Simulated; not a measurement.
A geometry optimisation was started from the structure below. [digermane]+, multiplicity 4.

```xyz
8

Ge    -1.1735     0.1074    -0.0090
Ge     1.1880    -0.1041     0.0117
H     -1.8132    -0.6880    -1.1043
H     -1.6513     1.5520    -0.2499
H     -1.8166    -0.3112     1.2710
H      1.6383    -1.4708     0.5322
H      1.8529     0.8678     0.8788
H      1.7755     0.0468    -1.3305
```
Charge +1, spin multiplicity 4.

What does the optimisation end at, by PBE0/def2-TZVP, unrestricted as run?

After 79 energy evaluations the energy has fallen by 5.16 eV and it ends as separated Ge2H5 + H (closest contact Ge1···H4 3.4 Å, total charge +1). Against the intended bonding: No longer counted as bonds: Ge1–H4 (1.54 → 3.37 Å). The end point (Cs): minimum of the loosely bound pieces.

Final geometry:
```xyz
8

Ge    -0.7285     0.8116    -0.3107
Ge     1.6227    -0.6682     0.0787
H     -1.3436    -0.3456    -1.1313
H     -4.0089     1.5852    -0.1619
H     -0.9343     0.9227     1.2179
H      1.0672    -1.8732     0.8271
H      2.3614     0.3993     0.8790
H      1.9640    -0.8318    -1.3988
```

At this level the state lies 3.67 eV above the end found at multiplicity 2. At the end point <S²> = 3.75. Which piece holds the charge and spin is not read from the run. Distances between the pieces and their soft modes are only loosely converged. Bonds are judged by distance (1.2 times the sum of covalent radii, 1.32 for bridging hydrogen, 1.5 where pieces are held stiffly; atoms across a flat four-ring of two O, N, S or halogen bridges, and doubly bridged s-block atoms, are not joined).
